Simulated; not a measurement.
The numbers below are computed, except where a source is named.
Lr, 103 electrons, occupied as [Rn] 5f14 7s2 7p1 (the NIST ground configuration). Code: a radial shooting solver on a logarithmic mesh with Libxc functionals. Model: scalar-relativistic Kohn-Sham, LDA (Slater exchange, Perdew-Wang correlation), spin-polarised, spherical densities, point nucleus; open shells are filled with parallel spins first (spin-orbit coupling, left out, can overturn this in heavy ions).

Local quantities along the radius. ELF = 1/(1 + alpha^2) is the electron localisation function; alpha = (tau - tau_W)/tau_unif compares the Pauli kinetic energy density with that of the uniform gas (summed over spins). tau is taken from the large components.

```
   r/bohr * ELF (the largest magnitude, 1, reaches the edge; | marks zero)
0.0005778 |                                                      *
0.0008021 |                                                      *
 0.001122 |                                                      *
 0.001571 |                                                      *
  0.00218 |                                                      *
 0.003051 |                                                      *
  0.00427 |                                                     *
 0.005927 |                                                    *
 0.008294 |                                              *
  0.01161 |                           *
  0.01611 |                 *
  0.02255 |                           *
  0.03155 |                                        *
   0.0438 |                                   *
  0.06129 |                  *
  0.08576 |                              *
    0.119 |                                    *
   0.1666 |                 *
   0.2331 |                                  *
   0.3236 |                                *
   0.4528 |                *
   0.6286 |                                  *
   0.8797 |                          *
    1.231 |                          *
    1.709 |                      *
    2.391 |        *
    3.346 |                    *
    4.645 |                                *
      6.5 |                 *
    9.096 |    *
    12.63 *
```

On this mesh the ELF has minima near r = 0.016, 0.061, 0.17, 0.45, 1.0, 2.4 bohr, which separate the shells, and maxima near 0.037 (0.74), 0.10 (0.69), 0.27 (0.71), 0.63 (0.64), 1.5 (0.50), 4.6 (0.59).

Cost: the run behind this needed 0.41 s of wall time on one thread (processor not recorded).
